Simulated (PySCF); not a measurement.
FH₆NOSi₂. Atoms are numbered in the order given.

```xyz
11

N     -1.6712    -1.1210     1.0410
Si    -1.0208     0.1502     0.0535
O     -0.5047     1.5788     0.7999
Si     1.0057    -0.5992    -0.8897
F      2.0825     0.4993    -0.2458
H     -1.0775    -1.5940     1.7275
H     -2.6291    -1.0416     1.3938
H     -2.1259     0.5120    -0.8917
H      0.4709     1.6266     0.8386
H      1.4511    -1.9688    -0.4468
H      1.1162    -0.5252    -2.3891
```
Charge 0, spin multiplicity 1.

The structure is a stationary point at PBE-D3(BJ)/def2-SVP. The structure was generated by enumeration; whether it is a known compound was not checked. The values are those of a single conformer.

These are r2SCAN/def2-TZVP run with PySCF values and carry that method's errors.

ESP charges are fitted to the potential on shells at 1.4 to 2.0 van der Waals radii. Atomic charges (e):

```
atom  ESP fit  Mulliken    IAO  meta-Löwdin
----  -------  --------  -----  -----------
N1      -1.07     -0.64  -0.85        -0.73
Si2      0.69      0.47   0.96         0.83
O3      -0.63     -0.54  -0.80        -0.75
Si4      0.16      0.38   0.73         0.63
F5      -0.23     -0.37  -0.55        -0.52
H6       0.40      0.24   0.27         0.24
H7       0.43      0.24   0.27         0.24
H8      -0.10     -0.05  -0.14        -0.11
H9       0.38      0.34   0.37         0.35
H10     -0.01     -0.04  -0.13        -0.09
H11     -0.03     -0.04  -0.12        -0.09
```

Computed Mayer and Wiberg (Löwdin basis) orders of the bonds:
| bond | Mayer | Wiberg |
|---|---|---|
| N1–Si2 | 1.17 | 1.56 |
| Si2–O3 | 1.16 | 1.63 |
| Si2–Si4 | 0.92 | 1.03 |
| Si4–F5 | 0.99 | 1.60 |
| N1–H6 | 0.91 | 0.95 |
| N1–H7 | 0.91 | 0.95 |
| Si2–H8 | 0.94 | 0.91 |
| O3–H9 | 0.86 | 1.00 |
| Si4–H10 | 0.92 | 0.95 |
| Si4–H11 | 0.93 | 0.95 |
